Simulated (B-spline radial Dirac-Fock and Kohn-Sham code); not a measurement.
**Radiative decay of the L1 hole in Ds⁵⁺**

System: darmstadtium as Ds⁵⁺, [Rn] 5f14 6d5 (predicted ground configuration).

The computed values come from a radial atomic solver: independent-particle rates on relativistic LDA orbitals of the hole state (multipoles up to L = 3, Coulomb Auger matrix elements, transition energies from Dirac-Fock).

| line | multipole | energy (eV) | rate (s⁻¹) | share (%) |
| --- | --- | --- | --- | --- |
| L1-L3 | E1 | 10730.0 | 1.54e+15 | 15.6 |
| Lβ4 (L1-M2) | E1 | 27427.6 | 3.73e+15 | 37.7 |
| Lβ3 (L1-M3) | E1 | 29767.6 | 1.61e+15 | 16.3 |
| L1-M4 | E2 | 30535.8 | 2.50e+14 | 2.52 |
| L1-M5 | E2 | 30941.6 | 3.64e+14 | 3.68 |
| Lγ2 (L1-N2) | E1 | 34229.3 | 1.05e+15 | 10.6 |
| Lγ3 (L1-N3) | E1 | 34895.5 | 6.03e+14 | 6.09 |
| L1-N4 | E2 | 35270.3 | 4.98e+13 | 0.504 |
| L1-N5 | E2 | 35380.2 | 8.03e+13 | 0.812 |
| L1-N6 | E3 | 35873.5 | 1.45e+12 | 0.0146 |
| L1-N7 | E3 | 35904.8 | 1.71e+12 | 0.0172 |
| L1-O2 | E1 | 36199.1 | 3.00e+14 | 3.03 |
| Lγ4 (L1-O3) | E1 | 36383.7 | 1.81e+14 | 1.82 |
| L1-O4 | E2 | 36542.4 | 1.15e+13 | 0.116 |
| L1-O5 | E2 | 36569.3 | 1.88e+13 | 0.190 |
| L1-P2 | E1 | 36733.5 | 6.54e+13 | 0.661 |
| L1-P3 | E1 | 36772.8 | 3.66e+13 | 0.370 |
| L1-P5 | E2 | 36822.1 | 1.34e+12 | 0.0136 |

The listed lines hold 100.0 % of the radiative rate. The radiative width is 6.51 eV in the length form and 6.59 eV in the velocity form; the two differ because the transition energies are not eigenvalue differences of the potential that gave the orbitals.
